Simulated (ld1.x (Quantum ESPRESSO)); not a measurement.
# At (Z = 85): one change to a TM potential, before and after

At, norm-conserving Troullier–Martins (Kleinman–Bylander form), made with ld1.x (Quantum ESPRESSO) 7.5 (PBE, fully relativistic). Core [Xe] 4f14 5d10, reference 6s2 6p3 (charge +2). Waves: 6p (bound): rc 1.90 bohr; 6d channel at 0.4 Ry: rc 1.70 bohr; 6s (bound): rc 1.65 bohr. Local part: the s channel. Core correction: none.

Open shells are filled in proportion to 2j + 1 (rel_dist='average').

Change: all radii scaled by about 1.26 (s 2.08, p 2.40, d 2.14 bohr).

Cutoffs: the cutoffs (Ry, on a coarse ladder) from which the occupation-weighted sum of valence levels, in a spherical-Bessel basis at the reference potential, stays within 10 and 1 mRy of its value at 400 Ry; they do not see the model core or the augmentation charge, which bear on the density cutoff. Errors are all-electron minus pseudo energies relative to the spin-unpolarised reference configuration.

Problem. Predict the effect on cutoff, ghosts and configuration errors.

Solution. The potential gets softer (35 Ry and 70 Ry → 30 Ry and 50 Ry); the bound ghost in d disappears; of the 7 tests that both files solve, the error grows in 2 and shrinks in 0 by more than 15 % and 0.3 meV (median size 6.3 → 6.8 meV). A larger radius leaves more room for a smooth pseudo-wave, so fewer plane waves are needed.

| quantity | base | changed |
| --- | --- | --- |
| cutoff, loose | 35 Ry | 30 Ry |
| cutoff, tight | 70 Ry | 50 Ry |
| loose cutoff by channel (10 mRy a level) | p 25 Ry, s 30 Ry | p 15 Ry, s 25 Ry |
| bound ghosts | d3/2, d5/2 | none |
| error for 6s2 6p5, meV [ΔE -29.63 eV] | +6.3 | +6.8 |
| error for 6s2 6p4, meV [ΔE -18.93 eV] | +1.1 | +1.3 |
| error for 6s2 6p2, meV [ΔE 27.89 eV] | +2.0 | +2.6 |
| error for 6s2 6p1, meV [ΔE 65.32 eV] | +25 | +29 |
| error for 6s2 6p4.5, meV [ΔE -25.26 eV] | +2.9 | +3.3 |
| error for 6s1 6p5, meV [ΔE -5.75 eV] | +14 | +12 |
| error for 6s2 6p5.3, meV [ΔE -31.37 eV] | +9.1 | +9.6 |

 A true bound ghost makes a file unfit for plane-wave use even where its test errors are small: the radial tests pick states by their node count and pass the ghost by.

Cost: of two timed runs behind this, the shorter took 3.3 s of wall time and the longer 3.4 s, on one thread (processor not recorded).
